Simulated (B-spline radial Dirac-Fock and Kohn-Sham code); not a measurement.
Binding energies of Th⁶⁴⁺ at several levels of theory

System: thorium as Th⁶⁴⁺ in the configuration 1s2 2s2 2p6 3s2 3p6 3d8.

The density-functional columns are spherical, spin-unpolarised Dirac-Kohn-Sham results without Breit or QED terms: −ε is minus the orbital energy of the initial state and ΔSCF the difference of two total energies. The reference in the last column comes from multi-electron Dirac-Fock with separately optimised hole states, Breit and Lamb-shift corrections added in first order. All numbers are from an atomic code on a B-spline grid, in eV; a selection of levels is shown. The Kohn-Sham columns are given as differences from the reference. For the 1s level of heavy atoms much of the gap between ΔSCF and the reference is the Breit and QED part, -679.9 eV here; for other levels the error of the functional can be larger.

| level | LDA −ε − DF | LDA ΔSCF − DF | Dirac-Fock |
| --- | --- | --- | --- |
| K | -113.6 | +678.1 | 114041.9 |
| L1 | -212.5 | -25.6 | 24748.7 |
| L2 | -142.8 | +89.6 | 23993.8 |
| L3 | -177.7 | +13.8 | 20572.3 |
| M1 | -119.0 | -41.1 | 9121.7 |
| M2 | -90.2 | -7.0 | 8796.4 |
| M3 | -92.7 | -17.9 | 7950.2 |
| M4,5 | -79.2 | +6.0 | 7377.5 |

Values without a named source are computed, but for edge energies of neutral atoms, which are taken from tables.
